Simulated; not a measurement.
Species: the lawrencium ion Lr18+. Configuration: [Hg] 5f5. Method: scalar-relativistic Kohn-Sham, MS2 meta-GGA, spin-unpolarised, spherical densities, finite nucleus; meta-GGA in the generalised Kohn-Sham scheme; Fermi nuclear charge, rms radius 5.95 fm (estimated from 0.836 A^(1/3) + 0.57 fm); computed with a radial shooting solver on a logarithmic mesh with Libxc functionals.

X-ray form factor f0, the Fourier transform of the density (f0(0) = 85):

sin(theta)/lambda (1/angstrom)  f0 (electrons)
0.05                                    84.687
0.1                                     83.763
0.15                                    82.270
0.2                                     80.277
0.25                                    77.867
0.3                                     75.138
0.4                                     69.114
0.5                                     62.925
0.6                                     57.094
0.8                                     47.446
1                                       40.445
1.25                                    34.086
1.5                                     29.086
2                                       21.331

Timing: the calculation behind this took 0.15 s (wall time) on one thread (processor not recorded).
